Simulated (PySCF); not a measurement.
PySCF input (HF/def2-TZVPD):

```python
from pyscf import gto, scf, dft

mol = gto.M(
    atom='''
    Al   -0.00000000   -0.00000000   -0.11592333
    H     0.00000000    0.00000000    1.50700331
    ''',
    basis='def2-tzvpd',
    charge=1,
    spin=1,
    symmetry='C2v',
    verbose=4,
)

mf = scf.UHF(mol).density_fit(auxbasis='def2-universal-jkfit')
mf.conv_tol = 1e-9
mf.max_cycle = 100
mf.max_memory = 1500
mf.kernel()
if not mf.converged:
    mf = mf.newton()
    mf.kernel(mf.make_rdm1())
mf.analyze()
```

Output:

```
PySCF version 2.14.0

[INPUT] verbose = 4
[INPUT] num. atoms = 2
[INPUT] num. electrons = 13
[INPUT] charge = 1
[INPUT] spin (= nelec alpha-beta = 2S) = 1
[INPUT] symmetry C2v subgroup None
[INPUT] Mole.unit = angstrom
[INPUT] Symbol           X                Y                Z      unit          X                Y                Z       unit  Magmom
[INPUT]  1 Al     0.000000000000   0.000000000000  -0.115923330000 AA    0.000000000000   0.000000000000  -0.219063345148 Bohr   0.0
[INPUT]  2 H      0.000000000000   0.000000000000   1.507003310000 AA    0.000000000000   0.000000000000   2.847823524713 Bohr   0.0

nuclear repulsion = 4.23882606422678
point group symmetry = Coov, use subgroup C2v
symmetry origin: [0.00000000e+00 0.00000000e+00 2.69960876e-09]
symmetry axis x: [1. 0. 0.]
symmetry axis y: [0. 1. 0.]
symmetry axis z: [0. 0. 1.]
num. orbitals of irrep A1 = 24
num. orbitals of irrep A2 = 4
num. orbitals of irrep B1 = 12
num. orbitals of irrep B2 = 12
number of shells = 20
number of NR pGTOs = 80
number of NR cGTOs = 52
basis = def2-tzvpd
ecp = {}

******** <class 'pyscf.df.df_jk.DFSymAdaptedUHF'> ********
method = DFSymAdaptedUHF
initial guess = minao
damping factor = 0
level_shift factor = 0
DIIS = <class 'pyscf.scf.diis.CDIIS'>
diis_start_cycle = 1
diis_space = 8
diis_damp = 0
SCF conv_tol = 1e-09
SCF conv_tol_grad = None
SCF max_cycles = 100
direct_scf = False
number electrons alpha = 7  beta = 6
Freeze 0 electrons in irreps []
    13 free electrons in irreps A1 A2 B1 B2
Set gradient conv threshold to 3.16228e-05
******** <class 'pyscf.df.df.DF'> ********
auxbasis = def2-universal-jkfit
init E= -242.231921164671
alpha HOMO (A1) = -0.170958462260806  LUMO (B1) = 0.00457656103620918
beta  HOMO (A1) = -0.515995470262904  LUMO (A1) = -0.170958462260806

WARN: HOMO -0.170958462260806 >= LUMO -0.170958462260806

WARN: alpha-A1 HOMO -0.170958462260806 > system LUMO -0.170958462260806

WARN: beta-A1 LUMO -0.170958462260806 < system HOMO -0.170958462260806

cycle= 1 E= -242.158301942768  delta_E= 0.0736  |g|= 0.139  |ddm|= 0.695
alpha HOMO (A1) = -0.614977071217874  LUMO (B2) = -0.234396931854267
beta  HOMO (A1) = -0.737270131940551  LUMO (A1) = -0.293732114993521
  HOMO = -0.614977071218  LUMO = -0.293732114994  gap/eV = 8.74152
cycle= 2 E= -242.186547306051  delta_E= -0.0282  |g|= 0.053  |ddm|= 0.362
alpha HOMO (A1) = -0.614827177775501  LUMO (B2) = -0.212322881215208
beta  HOMO (A1) = -0.716950011734907  LUMO (A1) = -0.259466918671999
  HOMO = -0.614827177776  LUMO = -0.259466918672  gap/eV = 9.66985
cycle= 3 E= -242.190769568941  delta_E= -0.00422  |g|= 0.0216  |ddm|= 0.117
alpha HOMO (A1) = -0.61899204224766  LUMO (B2) = -0.20647689533253
beta  HOMO (A1) = -0.713984388860252  LUMO (A1) = -0.247882101637884
  HOMO = -0.618992042248  LUMO = -0.247882101638  gap/eV = 10.09842
cycle= 4 E= -242.191769810693  delta_E= -0.001  |g|= 0.00745  |ddm|= 0.061
alpha HOMO (A1) = -0.621441720682496  LUMO (B1) = -0.207159331184631
beta  HOMO (A1) = -0.716672359277473  LUMO (A1) = -0.247075796291869
  HOMO = -0.621441720682  LUMO = -0.247075796292  gap/eV = 10.18702
cycle= 5 E= -242.191949508626  delta_E= -0.00018  |g|= 0.00295  |ddm|= 0.0269
alpha HOMO (A1) = -0.621957752163599  LUMO (B2) = -0.207335149496794
beta  HOMO (A1) = -0.717708283849094  LUMO (A1) = -0.246873764375051
  HOMO = -0.621957752164  LUMO = -0.246873764375  gap/eV = 10.20656
cycle= 6 E= -242.191983170777  delta_E= -3.37e-05  |g|= 0.00178  |ddm|= 0.00937
alpha HOMO (A1) = -0.621768038245524  LUMO (B1) = -0.207636323930389
beta  HOMO (A1) = -0.718794067120903  LUMO (A1) = -0.247071695994618
  HOMO = -0.621768038246  LUMO = -0.247071695995  gap/eV = 10.19601
cycle= 7 E= -242.192001182004  delta_E= -1.8e-05  |g|= 0.000515  |ddm|= 0.0105
alpha HOMO (A1) = -0.621742455793528  LUMO (B1) = -0.207724648324783
beta  HOMO (A1) = -0.718866442998767  LUMO (A1) = -0.247159875787906
  HOMO = -0.621742455794  LUMO = -0.247159875788  gap/eV = 10.19291
cycle= 8 E= -242.192002444086  delta_E= -1.26e-06  |g|= 0.000103  |ddm|= 0.00351
alpha HOMO (A1) = -0.621748303664114  LUMO (B1) = -0.207746321116147
beta  HOMO (A1) = -0.718855205026687  LUMO (A1) = -0.247182321145138
  HOMO = -0.621748303664  LUMO = -0.247182321145  gap/eV = 10.19246
cycle= 9 E= -242.192002474128  delta_E= -3e-08  |g|= 1.89e-05  |ddm|= 0.000727
alpha HOMO (A1) = -0.621748002289259  LUMO (B1) = -0.207745509628309
beta  HOMO (A1) = -0.718848368333246  LUMO (A1) = -0.24718361736268
  HOMO = -0.621748002289  LUMO = -0.247183617363  gap/eV = 10.19242
cycle= 10 E= -242.19200247478  delta_E= -6.52e-10  |g|= 3.76e-06  |ddm|= 8.85e-05
alpha HOMO (A1) = -0.621748037754754  LUMO (B1) = -0.207745080592849
beta  HOMO (A1) = -0.718848363014803  LUMO (A1) = -0.247183101481424
  HOMO = -0.621748037755  LUMO = -0.247183101481  gap/eV = 10.19243
Extra cycle  E= -242.192002474804  delta_E= -2.33e-11  |g|= 1.83e-06  |ddm|= 1.28e-05
converged SCF energy = -242.192002474804  <S^2> = 0.77927481  2S+1 = 2.0290636
**** SCF Summaries ****
Total Energy =                        -242.192002474803530
Nuclear Repulsion Energy =               4.238826064226784
One-electron Energy =                 -341.459248119166773
Two-electron Energy =                   95.028419580136472
Two-electron Coulomb Energy =          113.291134552663593
DFT Exchange-Correlation Energy =      -18.262714972527121
HOMO-LUMO gap [eV] =                    10.192431070490292
Wave-function symmetry = A1
alpha occupancy for each irrep:     A1   A2   B1   B2
                                     5    0    1    1
beta  occupancy for each irrep:     A1   A2   B1   B2
                                     4    0    1    1
**** MO energy ****
alpha MO #1 (A1 #1), energy= -58.816377018859 occ= 1
alpha MO #2 (A1 #2), energy= -5.22621297603268 occ= 1
alpha MO #3 (A1 #3), energy= -3.53672088006183 occ= 1
alpha MO #4 (B1 #1), energy= -3.53349354429909 occ= 1
alpha MO #5 (B2 #1), energy= -3.5334935442991 occ= 1
alpha MO #6 (A1 #4), energy= -0.806598532094604 occ= 1
alpha MO #7 (A1 #5), energy= -0.621748037754754 occ= 1
alpha MO #8 (B1 #2), energy= -0.207745080592849 occ= 0
alpha MO #9 (B2 #2), energy= -0.207745080592849 occ= 0
alpha MO #10 (A1 #6), energy= -0.0927266771573262 occ= 0
alpha MO #11 (A1 #7), energy= -0.0912629678622642 occ= 0
alpha MO #12 (B1 #3), energy= -0.0450845410449414 occ= 0
alpha MO #13 (B2 #3), energy= -0.0450845410449432 occ= 0
alpha MO #14 (A1 #8), energy= -0.04214460016847 occ= 0
alpha MO #15 (A2 #1), energy= -0.0421446001684713 occ= 0
alpha MO #16 (A1 #9), energy= -0.00681241924777787 occ= 0
alpha MO #17 (A1 #10), energy= 0.0385906169109163 occ= 0
alpha MO #18 (B1 #4), energy= 0.0930566343947401 occ= 0
alpha MO #19 (B2 #4), energy= 0.0930566343947419 occ= 0
alpha MO #20 (B1 #5), energy= 0.107892463449705 occ= 0
alpha MO #21 (B2 #5), energy= 0.107892463449705 occ= 0
alpha MO #22 (A1 #11), energy= 0.133403906725274 occ= 0
alpha MO #23 (A2 #2), energy= 0.133403906725269 occ= 0
alpha MO #24 (A1 #12), energy= 0.135366149102653 occ= 0
alpha MO #25 (A1 #13), energy= 0.189108619799336 occ= 0
alpha MO #26 (B1 #6), energy= 0.19136617102313 occ= 0
alpha MO #27 (B2 #6), energy= 0.19136617102313 occ= 0
alpha MO #28 (A1 #14), energy= 0.371013385542479 occ= 0
alpha MO #29 (A1 #15), energy= 0.42793971259149 occ= 0
alpha MO #30 (B1 #7), energy= 0.635333628362297 occ= 0
alpha MO #31 (B2 #7), energy= 0.635333628362298 occ= 0
alpha MO #32 (A1 #16), energy= 0.641415024186532 occ= 0
alpha MO #33 (A2 #3), energy= 0.64141502418654 occ= 0
alpha MO #34 (B1 #8), energy= 0.69986631957492 occ= 0
alpha MO #35 (B2 #8), energy= 0.69986631957492 occ= 0
alpha MO #36 (A1 #17), energy= 0.722134800870129 occ= 0
alpha MO #37 (A2 #4), energy= 0.722134800870138 occ= 0
alpha MO #38 (A1 #18), energy= 0.730944698983416 occ= 0
alpha MO #39 (B1 #9), energy= 0.75767107892537 occ= 0
alpha MO #40 (B2 #9), energy= 0.757671078925373 occ= 0
alpha MO #41 (A1 #19), energy= 0.893121641969056 occ= 0
alpha MO #42 (B1 #10), energy= 1.75120843061491 occ= 0
alpha MO #43 (B2 #10), energy= 1.75120843061492 occ= 0
alpha MO #44 (B1 #11), energy= 1.88087098496453 occ= 0
alpha MO #45 (B2 #11), energy= 1.88087098496453 occ= 0
alpha MO #46 (A1 #20), energy= 2.02218646478422 occ= 0
alpha MO #47 (A1 #21), energy= 2.26559496310889 occ= 0
alpha MO #48 (A1 #22), energy= 2.82957895538778 occ= 0
alpha MO #49 (A1 #23), energy= 6.90814646766963 occ= 0
alpha MO #50 (B1 #12), energy= 9.53557113033066 occ= 0
alpha MO #51 (B2 #12), energy= 9.53557113033067 occ= 0
alpha MO #52 (A1 #24), energy= 9.75072025694282 occ= 0
beta  MO #1 (A1 #1), energy= -58.8109275929142 occ= 1
beta  MO #2 (A1 #2), energy= -5.21612825104808 occ= 1
beta  MO #3 (B1 #1), energy= -3.52964131830265 occ= 1
beta  MO #4 (B2 #1), energy= -3.52964131830266 occ= 1
beta  MO #5 (A1 #3), energy= -3.52257747665735 occ= 1
beta  MO #6 (A1 #4), energy= -0.718848363014803 occ= 1
beta  MO #7 (A1 #5), energy= -0.247183101481424 occ= 0
beta  MO #8 (B1 #2), energy= -0.181751765782012 occ= 0
beta  MO #9 (B2 #2), energy= -0.181751765782016 occ= 0
beta  MO #10 (A1 #6), energy= -0.0864673536289082 occ= 0
beta  MO #11 (A1 #7), energy= -0.057099345363282 occ= 0
beta  MO #12 (A1 #8), energy= -0.0396719070884526 occ= 0
beta  MO #13 (A2 #1), energy= -0.0396719070884535 occ= 0
beta  MO #14 (B1 #3), energy= -0.0376840608980373 occ= 0
beta  MO #15 (B2 #3), energy= -0.0376840608980391 occ= 0
beta  MO #16 (A1 #9), energy= 0.00559130531398111 occ= 0
beta  MO #17 (A1 #10), energy= 0.0659104827329475 occ= 0
beta  MO #18 (B1 #4), energy= 0.0978640829433957 occ= 0
beta  MO #19 (B2 #4), energy= 0.0978640829433957 occ= 0
beta  MO #20 (B1 #5), energy= 0.138544410956106 occ= 0
beta  MO #21 (B2 #5), energy= 0.138544410956104 occ= 0
beta  MO #22 (A1 #11), energy= 0.142582179648979 occ= 0
beta  MO #23 (A2 #2), energy= 0.142582179648969 occ= 0
beta  MO #24 (A1 #12), energy= 0.166613675250185 occ= 0
beta  MO #25 (B1 #6), energy= 0.199699177520719 occ= 0
beta  MO #26 (B2 #6), energy= 0.199699177520717 occ= 0
beta  MO #27 (A1 #13), energy= 0.207399968747719 occ= 0
beta  MO #28 (A1 #14), energy= 0.383963895223221 occ= 0
beta  MO #29 (A1 #15), energy= 0.464441326634274 occ= 0
beta  MO #30 (B1 #7), energy= 0.643233825414544 occ= 0
beta  MO #31 (B2 #7), energy= 0.643233825414546 occ= 0
beta  MO #32 (A1 #16), energy= 0.655049146827961 occ= 0
beta  MO #33 (A2 #3), energy= 0.655049146827972 occ= 0
beta  MO #34 (B1 #8), energy= 0.710319812512864 occ= 0
beta  MO #35 (B2 #8), energy= 0.710319812512862 occ= 0
beta  MO #36 (A1 #17), energy= 0.731270643928788 occ= 0
beta  MO #37 (A2 #4), energy= 0.731270643928794 occ= 0
beta  MO #38 (A1 #18), energy= 0.766529631867373 occ= 0
beta  MO #39 (B1 #9), energy= 0.785937803888446 occ= 0
beta  MO #40 (B2 #9), energy= 0.785937803888448 occ= 0
beta  MO #41 (A1 #19), energy= 0.915884978456694 occ= 0
beta  MO #42 (B1 #10), energy= 1.78055860702951 occ= 0
beta  MO #43 (B2 #10), energy= 1.78055860702951 occ= 0
beta  MO #44 (B1 #11), energy= 1.90198838823336 occ= 0
beta  MO #45 (B2 #11), energy= 1.90198838823336 occ= 0
beta  MO #46 (A1 #20), energy= 2.04961367113461 occ= 0
beta  MO #47 (A1 #21), energy= 2.30193128849927 occ= 0
beta  MO #48 (A1 #22), energy= 2.86623042526959 occ= 0
beta  MO #49 (A1 #23), energy= 6.91905058190168 occ= 0
beta  MO #50 (B1 #12), energy= 9.53854284952089 occ= 0
beta  MO #51 (B2 #12), energy= 9.53854284952089 occ= 0
beta  MO #52 (A1 #24), energy= 9.76057791370759 occ= 0
 ** Mulliken pop alpha/beta on meta-lowdin orthogonal AOs **
 ** Mulliken pop       alpha | beta **
pop of  0 Al 1s        1.00000 | 0.99999
pop of  0 Al 2s        0.99991 | 0.99965
pop of  0 Al 3s        0.84842 | 0.51652
pop of  0 Al 4s        0.00611 | 0.00346
pop of  0 Al 5s        0.00012 | 0.00007
pop of  0 Al 6s        0.00011 | 0.00001
pop of  0 Al 2px       0.99999 | 1.00000
pop of  0 Al 2py       0.99999 | 1.00000
pop of  0 Al 2pz       0.99999 | 0.99999
pop of  0 Al 3px       0.00000 | 0.00000
pop of  0 Al 3py       0.00000 | 0.00000
pop of  0 Al 3pz       0.47246 | 0.11134
pop of  0 Al 4px       0.00000 | 0.00000
pop of  0 Al 4py       0.00000 | 0.00000
pop of  0 Al 4pz       0.01233 | 0.00523
pop of  0 Al 5px       0.00000 | 0.00000
pop of  0 Al 5py       0.00000 | 0.00000
pop of  0 Al 5pz       0.00272 | 0.00113
pop of  0 Al 6px       0.00000 | 0.00000
pop of  0 Al 6py       0.00000 | 0.00000
pop of  0 Al 6pz       0.00001 | 0.00000
pop of  0 Al 3dxy      0.00000 | 0.00000
pop of  0 Al 3dyz      0.00000 | 0.00000
pop of  0 Al 3dz^2     0.00475 | 0.00253
pop of  0 Al 3dxz      0.00000 | 0.00000
pop of  0 Al 3dx2-y2    0.00000 | 0.00000
pop of  0 Al 4dxy      0.00000 | 0.00000
pop of  0 Al 4dyz      0.00000 | 0.00000
pop of  0 Al 4dz^2     0.00019 | 0.00008
pop of  0 Al 4dxz      0.00000 | 0.00000
pop of  0 Al 4dx2-y2    0.00000 | 0.00000
pop of  0 Al 5dxy      0.00000 | 0.00000
pop of  0 Al 5dyz      0.00000 | 0.00000
pop of  0 Al 5dz^2     0.00069 | 0.00025
pop of  0 Al 5dxz      0.00000 | 0.00000
pop of  0 Al 5dx2-y2    0.00000 | 0.00000
pop of  0 Al 4f-3      0.00000 | 0.00000
pop of  0 Al 4f-2      0.00000 | 0.00000
pop of  0 Al 4f-1      0.00000 | 0.00000
pop of  0 Al 4f+0      0.00006 | 0.00001
pop of  0 Al 4f+1      0.00000 | 0.00000
pop of  0 Al 4f+2      0.00000 | 0.00000
pop of  0 Al 4f+3      0.00000 | 0.00000
pop of  1 H 1s        0.64530 | 0.35526
pop of  1 H 2s        0.00200 | 0.00173
pop of  1 H 3s        0.00082 | 0.00004
pop of  1 H 2px       0.00000 | 0.00000
pop of  1 H 2py       0.00000 | 0.00000
pop of  1 H 2pz       0.00386 | 0.00272
pop of  1 H 3px       0.00000 | 0.00000
pop of  1 H 3py       0.00000 | 0.00000
pop of  1 H 3pz       0.00013 | 0.00000
In total             7.00000 | 6.00000
 ** Mulliken atomic charges   ( Nelec_alpha | Nelec_beta ) **
charge of  0Al =      1.01188  (     6.34788      5.64024 )
charge of  1H =     -0.01188  (     0.65212      0.35976 )

WARN: System has nonzero charge 1; the dipole moment is origin-dependent.
Location of origin: [0. 0. 0.]

Dipole moment(X, Y, Z, Debye):  0.00000,  0.00000, -0.80935
```
